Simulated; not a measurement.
CH$_{6}$AlBOSi. Charge 0, multiplicity 1. The bonds changed during the relaxation, so this is another structure than the one it started from.

```xyz
11

B     0.160    1.706    0.067
Si   -1.262    0.828    0.889
Al    0.953   -0.391   -0.021
C     0.086   -1.982   -0.728
O     0.434   -1.261   -1.689
H     1.009    2.214    0.743
H     0.267    1.697   -1.135
H    -2.311    0.044    0.182
H    -1.389    0.619    2.355
H     2.487   -0.548    0.306
H    -0.434   -2.926   -0.970
```

Problem. What are the harmonic wavenumbers in cm⁻¹ at PBE0-D4/def2-TZVP (finite differences of forces, unscaled)? (Best estimate.)

Solution. The calculation gave: 67, 121, 161, 178, 281, 338, 366, 379, 487, 513, 583, 630, 664, 724, 761, 797, 818, 955, 1109, 1315, 1567, 1950, 2215, 2232, 2519, 2628, 2978.

Problem. Is this a minimum?

Solution. Yes, all 27 modes are real.

Problem. Give the ideal-gas thermochemistry at 298.15 K and 1 bar (rigid rotor, harmonic oscillator; point group C1, symmetry number 1).

Solution. Zero-point energy 163.5 kJ/mol; H(298) − E = 187.9 kJ/mol; entropy 366.9 J/(mol·K), of which translation 166.3, rotation 113.6, vibration 87.0; G(298) − E = 78.6 kJ/mol. Modes under 100 cm⁻¹ are hindered rotations or soft bends, so the harmonic entropy is rough.

Problem. And at 400, 500, 600, 800 and 1000 K?

Solution. 
```tsv
T (K)	H − E (kJ/mol)	S (J/mol/K)	G − E (kJ/mol)
400	202.4	408.4	39.0
500	218.4	444.1	-3.6
600	235.9	476.0	-49.7
800	274.1	530.8	-150.5
1000	315.7	577.1	-261.4
```

Problem. Rotational constants (cm⁻¹)?

Solution. 0.1918, 0.06726, 0.05877.

Wall-clock times of runs on this molecule (11 atoms): PBE0-D4/def2-TZVP relaxation, 31 s; PBE0-D4/def2-TZVP vibrational analysis, 1.9 min. They ran on 4 threads of Intel Xeon Platinum 8488C. The hosts were shared with other jobs. The program was a development build.
